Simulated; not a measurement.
Results of a calculation; reference values are marked as such.
Pt XI, 68 electrons, occupied as [Xe] 4f13 5d1 (not the ground configuration).

Level of theory: scalar-relativistic Kohn-Sham, BLYP, spin-polarised, spherical densities, finite nucleus; open shells are filled with parallel spins first (spin-orbit coupling, left out, can overturn this in heavy ions); Fermi nuclear charge, rms radius 5.427 fm (a radial shooting solver on a logarithmic mesh with Libxc functionals).

Energy parts (hartree):
part                       energy
total                 -18381.2776
kinetic                20494.7551
electron-nucleus      -45207.1781
Hartree                 6679.4007
exchange-correlation    -348.2553

Orbitals (lengths in bohr, moments of r in powers of bohr; r(max) is where P^2 peaks):
[
 {"orbital": "1s up", "occ.": "1", "eigenvalue (hartree)": "-2888.163", "<r^2>": "0.0004062", "r(max)": "0.01062"},
 {"orbital": "1s down", "occ.": "1", "eigenvalue (hartree)": "-2888.163", "<r^2>": "0.0004062", "r(max)": "0.01062"},
 {"orbital": "2s up", "occ.": "1", "eigenvalue (hartree)": "-513.1301", "<r^2>": "0.006203", "r(max)": "0.06123"},
 {"orbital": "2s down", "occ.": "1", "eigenvalue (hartree)": "-513.1244", "<r^2>": "0.006203", "r(max)": "0.06123"},
 {"orbital": "2p up", "occ.": "3", "eigenvalue (hartree)": "-445.7805", "<r^2>": "0.005201", "r(max)": "0.05058"},
 {"orbital": "2p down", "occ.": "3", "eigenvalue (hartree)": "-445.7758", "<r^2>": "0.005201", "r(max)": "0.05058"},
 {"orbital": "3s up", "occ.": "1", "eigenvalue (hartree)": "-125.8216", "<r^2>": "0.04004", "r(max)": "0.1726"},
 {"orbital": "3s down", "occ.": "1", "eigenvalue (hartree)": "-125.7922", "<r^2>": "0.04003", "r(max)": "0.1726"},
 {"orbital": "3p up", "occ.": "3", "eigenvalue (hartree)": "-106.1989", "<r^2>": "0.04105", "r(max)": "0.1717"},
 {"orbital": "3p down", "occ.": "3", "eigenvalue (hartree)": "-106.1689", "<r^2>": "0.04103", "r(max)": "0.1717"},
 {"orbital": "3d up", "occ.": "5", "eigenvalue (hartree)": "-84.88162", "<r^2>": "0.03400", "r(max)": "0.1398"},
 {"orbital": "3d down", "occ.": "5", "eigenvalue (hartree)": "-84.85674", "<r^2>": "0.03399", "r(max)": "0.1398"},
 {"orbital": "4s up", "occ.": "1", "eigenvalue (hartree)": "-32.33337", "<r^2>": "0.1933", "r(max)": "0.3893"},
 {"orbital": "4s down", "occ.": "1", "eigenvalue (hartree)": "-32.28105", "<r^2>": "0.1933", "r(max)": "0.3893"},
 {"orbital": "4p up", "occ.": "3", "eigenvalue (hartree)": "-25.86949", "<r^2>": "0.2200", "r(max)": "0.4091"},
 {"orbital": "4p down", "occ.": "3", "eigenvalue (hartree)": "-25.81936", "<r^2>": "0.2200", "r(max)": "0.4092"},
 {"orbital": "4d up", "occ.": "5", "eigenvalue (hartree)": "-18.01503", "<r^2>": "0.2489", "r(max)": "0.4166"},
 {"orbital": "4d down", "occ.": "5", "eigenvalue (hartree)": "-17.96549", "<r^2>": "0.2491", "r(max)": "0.4167"},
 {"orbital": "4f up", "occ.": "7", "eigenvalue (hartree)": "-9.27386", "<r^2>": "0.2978", "r(max)": "0.3807"},
 {"orbital": "4f down", "occ.": "6", "eigenvalue (hartree)": "-9.22195", "<r^2>": "0.2980", "r(max)": "0.3809"},
 {"orbital": "5s up", "occ.": "1", "eigenvalue (hartree)": "-9.93519", "<r^2>": "0.9147", "r(max)": "0.8488"},
 {"orbital": "5s down", "occ.": "1", "eigenvalue (hartree)": "-9.88468", "<r^2>": "0.9137", "r(max)": "0.8484"},
 {"orbital": "5p up", "occ.": "3", "eigenvalue (hartree)": "-8.06437", "<r^2>": "1.134", "r(max)": "0.9369"},
 {"orbital": "5p down", "occ.": "3", "eigenvalue (hartree)": "-8.01123", "<r^2>": "1.134", "r(max)": "0.9362"},
 {"orbital": "5d up", "occ.": "1", "eigenvalue (hartree)": "-5.76431", "<r^2>": "1.598", "r(max)": "1.089"},
 {"orbital": "5d down", "occ.": "0", "eigenvalue (hartree)": "-5.71095", "<r^2>": "1.605", "r(max)": "1.089"}
]

The highest occupied level is 5d up at -156.85 eV. Spin moment in Bohr magnetons: 2. The spin density at the nucleus is -9.398 e/bohr^3 (1s -0.103, 2s -1.937, 3s -8.770, 4s 5.233, 5s -3.821).

Time and hardware: the calculation behind this needed 0.22 s of wall time on one thread (processor not recorded).
